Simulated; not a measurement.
Species: Sc2+. Configuration: [Ar] 3d1. Calculated with a radial shooting solver on a logarithmic mesh with Libxc functionals: non-relativistic Kohn-Sham, r2SCAN, spin-polarised, spherical densities, point nucleus; open shells are filled with parallel spins first; meta-GGA in the generalised Kohn-Sham scheme.

Unscreened Slater integrals over Kohn-Sham orbitals (cm^-1). They are taken over the spin-up orbitals.

integral,value
"F0(3d,3d)",131030
"F2(3d,3d)",60471
"F4(3d,3d)",37597
"F0(3d,3p)",147450
"F2(3d,3p)",69175
"G1(3d,3p)",86478
"G3(3d,3p)",51837
"F0(3d,3s)",151810
"G2(3d,3s)",64887
"F0(3d,2p)",184510
"F2(3d,2p)",28653
"G1(3d,2p)",18872
"G3(3d,2p)",10647
"F0(3p,3p)",170130
"F2(3p,3p)",85723
"F0(3p,3s)",176120
"G1(3p,3s)",117380
"F0(3p,2p)",231230
"F2(3p,2p)",43168
"G0(3p,2p)",16860
"G2(3p,2p)",17342
"F0(3s,3s)",182820
"F0(3s,2p)",242970
"G1(3s,2p)",19036
"F0(2p,2p)",651240
"F2(2p,2p)",305340

Derived for the open shells (J is the average intra-shell exchange parameter used in DFT+U). 3d: Racah B = F2/49 - 5 F4/441 = 807.8 cm^-1, C = 35 F4/441 = 2984 cm^-1, C/B = 3.69, F4/F2 = 0.622, J = (F2 + F4)/14 = 7005 cm^-1.

Cost: the calculation behind this took 0.15 s on one thread of Arm Neoverse N1. The host was shared with other jobs.
